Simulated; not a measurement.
`C[B]([GeH3])[AlH][F]` + H₂ → `C[BH][GeH3]` + `[F][AlH2]` at 400 K and 1 bar (hydrogenolysis of a B–Al bond).

Isolated molecules relaxed with PBE0-D4/def2-TZVP; ΔE leaves out vibrations. CCSD(T)/CBS adds triple-zeta CCSD(T) − MP2 to the extrapolated MP2 energy (def2 sets, frozen cores). This one scheme is used for every species. For Ge outer-core shells are correlated without core-valence functions, which leaves a few kJ/mol of doubt a bond. Scalar relativity is left out up to krypton. One conformer a species, not always the lowest.

```csv
species,CCSD(T)/CBS energy (Eh),H − E (kJ/mol),S (J/(mol·K))
`C[B]([GeH3])[AlH][F]`,-2485.01821,232.2,459.0
H₂,-1.17544,38.0,139.0
`C[BH][GeH3]`,-2143.14307,215.7,357.8
`[F][AlH2]`,-343.06661,56.6,256.1
```

H − E and S are ideal-gas, rigid-rotor, harmonic terms from PBE0-D4/def2-TZVP, for one conformer and one mirror image of each species. For small species the MP2-based limit differs from directly extrapolated CCSD(T) by up to some mEh (0.8 for H₂); such offsets cancel only in part. 1 Eh = 2625.50 kJ/mol, R = 8.31446 J/(mol·K).

By hand: ΔE, ΔH, ΔS and ΔG.

ΔE = (-2143.14307) + (-343.06661) − (-2485.01821) − (-1.17544) = -0.01603 Eh = -42.1 kJ/mol. Δ(H − E) = 215.7 + 56.6 − 232.2 − 38.0 = 2.1, so ΔH = -40.0 kJ/mol. ΔS = 357.8 + 256.1 − 459.0 − 139.0 = 15.9 J/(mol·K). ΔG = -40.0 − 400 × (15.9)/1000 = -46.4 kJ/mol.

By hand: the equilibrium constant, and the temperature at which ΔG would vanish if ΔH and ΔS stayed fixed.

log₁₀ K = −ΔG/(RT ln 10) = 6.1. ΔH and −TΔS have one sign here, so there is no such temperature.

ΔH outweighs TΔS. A doubt of 5 kJ/mol in ΔE shifts log₁₀ K by 0.7 here. Other conformers and mirror images would add mixing entropy, several J/(mol·K) or more a flexible species. Modes under 60 cm⁻¹, often nearly free rotors, make the harmonic entropy too high. These are equilibria of isolated gas molecules and say nothing of rates. Largest T1 diagnostic: 0.013 (customary marks: 0.02 for closed shells, 0.045 for open ones).

Wall-clock times of runs on species here (2 to 12 atoms): PBE0-D4/def2-TZVP relaxation (4 runs), 0.15 to 54 s each; PBE0-D4/def2-TZVP vibrational analysis (4 runs), 0.15 s to 4.2 min each. They ran on 2 to 4 threads of Arm Neoverse V1 or Arm Neoverse V2 (where recorded). Some hosts were shared, and the program was a development build.
